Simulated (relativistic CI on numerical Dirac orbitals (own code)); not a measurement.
Sensitivity of the levels of Cm68+ to α and to the nuclear radius

These numbers are calculated, not measured: Dirac-Coulomb-Breit CI, KLI orbitals optimised for each configuration, derivatives by finite differences, unscaled Slater integrals, QED left out (own radial code, finite nucleus).

CI space (outside the closed core [Ne] 3s2): 3p6 3d10, 3p6 3d9 4s, 3p6 3d9 4p, 3p6 3d9 4d, 3p5 3d10 4s, 3p6 3d9 4f, 3p5 3d10 4p, 3p6 3d8 4s2. Levels of other configurations are missing.

With x = (α/α₀)² − 1 an excitation energy changes as ω = ω₀ + qx; K = 2q/ω₀ is the relative enhancement. Terms are leading LS components, so labels can repeat. The field-shift factor is F = δν/δ⟨r²⟩ for the transition from the lowest level.

Lowest level 3p6 3d10 1S_0.

```
            Level  ω₀ (cm⁻¹)    q (cm⁻¹)  F (GHz/fm²)
  3p6 3d9 4s 3D_3   23790008  -6.576e+06        23800
  3p6 3d9 4s 1D_2   23813714  -6.568e+06        23800
 3p6 3d9 4p 3P°_2   25083686  -6.187e+06         3960
 3p6 3d9 4p 3F°_3   25095321   -6.19e+06         3940
  3p6 3d9 4s 3D_1   25650861  -4.657e+06        24000
  3p6 3d9 4s 3D_2   25664154  -4.656e+06        24000
 3p6 3d9 4p 3F°_2   26940974  -4.278e+06         4120
 3p6 3d9 4p 3D°_1   26985377  -4.261e+06         4110
 3p6 3d9 4p 3F°_4   28413322  -1.392e+06          959
 3p6 3d9 4p 1D°_2   28430722  -1.403e+06         1070
 3p6 3d9 4p 1P°_1   28444222  -1.405e+06         1110
 3p6 3d9 4p 3D°_3   28473036  -1.386e+06          960
3p5 3d10 4s 3P°_2   30122632   -3.99e+06        22700
  3p6 3d9 4d 3P_1   30145049  -1.294e+06         1080
3p5 3d10 4s 1P°_1   30158232  -3.634e+06        21200
  3p6 3d9 4d 3G_4   30207135  -1.244e+06         1010
  3p6 3d9 4d 3D_2   30221951  -1.263e+06         1040
 3p6 3d9 4p 3P°_0   30239342      536700         1140
  3p6 3d9 4d 3F_3   30254395  -1.236e+06         1010
 3p6 3d9 4p 3F°_3   30289763      527400         1140
 3p6 3d9 4p 3P°_1   30305612      -92140         3930
 3p6 3d9 4p 3D°_2   30334340      246300         2450
  3p6 3d9 4d 1P_1   30843307     -530700         1070
```

At this charge energies of transitions that change n are usually good to better than 1 %, and those within a shell (Δn = 0) to a few per cent.

Which transition from the lowest level has the largest |K|?

3p6 3d9 4s 3D_3 at 23790008 cm⁻¹, K = -0.553.
